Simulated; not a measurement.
Minus the highest occupied eigenvalue as an estimate of the ionisation energy, S to S15+. The LB94 potential has the -1/r tail that LDA and GGA lack but no energy functional. All-electron calculation, scalar-relativistic Kohn-Sham, LB94 model potential, spin-polarised, spherical densities, finite nucleus; open shells are filled with parallel spins first; Fermi nuclear charge, rms radius 3.2611 fm. Program: a radial shooting solver on a logarithmic mesh with Libxc functionals.

| species | configuration | HOMO | -e(HOMO) (eV) | <r> (bohr) | IE, NIST (eV) | kind |
|---|---|---|---|---|---|---|
| S | [Ne] 3s2 3p4 | 3p down | 11.153 | 2.04 | 10.360 | exp. |
| S+ | [Ne] 3s2 3p3 | 3p up | 22.569 | 1.89 | 23.338 | exp. |
| S2+ | [Ne] 3s2 3p2 | 3p up | 34.190 | 1.76 | 34.86 | semi-emp. |
| S3+ | [Ne] 3s2 3p1 | 3p up | 46.988 | 1.65 | 47.22 | semi-emp. |
| S4+ | [Ne] 3s2 | 3s | 73.407 | 1.45 | 72.595 | exp. |
| S5+ | [Ne] 3s1 | 3s up | 89.793 | 1.39 | 88.053 | exp. |
| S6+ | [Ne] | 2p | 275.99 | 0.435 | 280.95 | exp. |
| S7+ | [He] 2s2 2p5 | 2p down | 324.16 | 0.420 | 328.79 | exp. |
| S8+ | [He] 2s2 2p4 | 2p down | 374.35 | 0.405 | 379.8 | semi-emp. |
| S9+ | [He] 2s2 2p3 | 2p up | 440.54 | 0.389 | 447.7 | semi-emp. |
| S10+ | [He] 2s2 2p2 | 2p up | 497.77 | 0.377 | 504.6 | semi-emp. |
| S11+ | [He] 2s2 2p1 | 2p up | 556.77 | 0.366 | 564.41 | semi-emp. |
| S12+ | [He] 2s2 | 2s | 645.96 | 0.413 | 652.0 | semi-emp. |
| S13+ | [He] 2s1 | 2s up | 704.62 | 0.406 | 706.99 | theory |
| S14+ | [He] | 1s | 3192.5 | 0.0958 | 3223.8 | theory |
| S15+ | 1s1 | 1s up | 3458.2 | 0.0936 | 3494.2 | theory |

Reference values: NIST Atomic Spectra Database (exp. = measured, semi-emp. = semi-empirical, theory = theoretical value adopted there). Open shells are spherical and high-spin; term and fine-structure splittings are not resolved.

Run times: 16 timed runs behind this needed 0.03 to 5.9 s of wall time each (median 0.11 s), on one thread (processor not recorded).
